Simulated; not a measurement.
Hs+, configuration [Rn] 5f14 6d6 7s1 (not the ground configuration). All-electron calculation, scalar-relativistic Kohn-Sham, r2SCAN, spin-unpolarised, spherical densities, finite nucleus; meta-GGA in the generalised Kohn-Sham scheme; Fermi nuclear charge, rms radius 5.97 fm (estimated from 0.836 A^(1/3) + 0.57 fm). Program: a radial shooting solver on a logarithmic mesh with Libxc functionals.

Unscreened Slater integrals over Kohn-Sham orbitals (cm^-1).

integral    value
F0(6d,6d)  100280
F2(6d,6d)   52442
F4(6d,6d)   34707
F0(6d,7s)   83702
G2(6d,7s)   30954
F0(6d,5f)  127220
F2(6d,5f)   36234
F4(6d,5f)   17812
G1(6d,5f)   13364
G3(6d,5f)   11497
G5(6d,5f)  9118.2
F0(6d,6p)  117820
F2(6d,6p)   55723
G1(6d,6p)   61276
G3(6d,6p)   38351
F0(7s,7s)   75108
F0(7s,5f)   95983
G3(7s,5f)  4212.5
F0(7s,6p)   91493
G1(7s,6p)   10261
F0(5f,5f)  247850
F2(5f,5f)  125540
F4(5f,5f)   83289
F6(5f,5f)   61720
F0(5f,6p)  178370
F2(5f,6p)   72706
G2(5f,6p)   37561
G4(5f,6p)   29333
F0(6p,6p)  152380
F2(6p,6p)   83361

Derived for the open shells (J is the average intra-shell exchange parameter used in DFT+U). 6d: Racah B = F2/49 - 5 F4/441 = 676.8 cm^-1, C = 35 F4/441 = 2755 cm^-1, C/B = 4.07, F4/F2 = 0.662, J = (F2 + F4)/14 = 6225 cm^-1.

Timing: the calculation behind this took 0.17 s on one thread (processor not recorded).
